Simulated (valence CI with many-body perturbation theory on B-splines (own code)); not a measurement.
**Sensitivity of CI+MBPT for Fm⁸⁷⁺**

Computed by relativistic CI+MBPT: three valence electrons over a frozen Dirac-Fock core [Ne], a basis of 6 s, 6 p, 5 d, 3 f, 1 g functions for each j, with the one-electron correlation potential Σ1 (screened to all orders), the two-electron term Σ2, the three-electron term Σ3, Breit, model QED; selected single and double excitations, second order for the rest, scaled by the run's own slope (own B-spline code, finite nucleus).

The last digits are not significant, and no measured levels were compared; by estimate large intervals hold to a few tenths of a per cent, small ones and those within an open d or f shell to about a per cent.

The reference run has the lowest level (3s^2 3p1/2) J=1/2 and an ionisation energy of 14402.1 eV. Its largest variational space holds 2875 state functions.

Levels are named by their leading jj configuration (3d3/2^4 stands for four electrons in 3d with j = 3/2), which in mixed levels can hold well under half, so a name can repeat and another be missing. Letters in brackets count levels of one name in rising energy.

```
                     Level  Reference (cm⁻¹)  Shift (cm⁻¹)
        (3s 3p1/2^2) J=1/2           2267100           +55
        (3s^2 3p3/2) J=3/2          13092300          +135
(3s 3p1/2 3p3/2) J=3/2 [a]          14966500          +186
    (3s 3p1/2 3p3/2) J=5/2          15192700          +187
(3s 3p1/2 3p3/2) J=3/2 [b]          15368100          +184
    (3s 3p1/2 3p3/2) J=1/2          15553600          +186
        (3s^2 3d3/2) J=3/2          15947600          +183
(3s 3p1/2 3d3/2) J=3/2 [a]          17433700          +230
    (3s 3p1/2 3d3/2) J=5/2          17679200          +230
     (3p1/2^2 3p3/2) J=3/2          17685200          +233
    (3s 3p1/2 3d3/2) J=1/2          18025500          +230
(3s 3p1/2 3d3/2) J=3/2 [b]          18192700          +232
```

The ionisation energy moves by +0.022 eV.

(1) Which of these changes was made?
A. highest l in the core sums 6 → 1
B. cutoff of virtual states (hartree) 20000 → 450000
C. hole-hole ladder in Σ2 on → off
D. correlating orbitals by l 3 3 3 2 1 → 4 4 3 0 0; orbitals per symmetry with explicit Σ2 and valence Breit (the others get mean screening factors) 5 → 1

## Answers

(1) B. cutoff of virtual states (hartree) 20000 → 450000.

Timing: 5 timed runs behind this took 12 to 22 s of wall time each (median 21 s), on one thread of Intel Xeon Platinum 8175M (Skylake/Cascade Lake). The hosts were shared with other jobs.
